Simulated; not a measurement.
Results at the PBE0-D4/def2-TZVP geometry: LUMO energy (PBE0/def2-TZVPP) -0.86 eV; size of the dipole moment (PBE/def2-TZVPP) 1.63 D; HOMO energy (B3LYP/def2-TZVPP) -6.66 eV.

Each molecule was computed in one conformer, which needn't be the lowest.

Question: Which molecule gave them?
A. `C[S][Zn][Cl]`
B. `C[O][Zn][O][SiH3]`
C. `C[S][Zn][SH]`
D. `[OH][Zn][SH]`

Answer: C. The others give `[OH][Zn][SH]`: -1.01, 1.43, -7.26; `C[S][Zn][Cl]`: -1.15, 2.16, -6.86; `C[O][Zn][O][SiH3]`: -1.27, 1.46, -7.45.

B3LYP here is the variant with VWN-RPA as its local correlation; programs differ in this.

Wall-clock times of runs on species here: PBE0-D4/def2-TZVP vibrational analysis (4 runs), 43 to 87 s each. They ran on 2 to 4 threads of AMD EPYC 7R13 or Intel Xeon 6975P-C (where recorded), plus one NVIDIA H100 GPU for one of the runs. Some shared hosts and GPUs; development build.
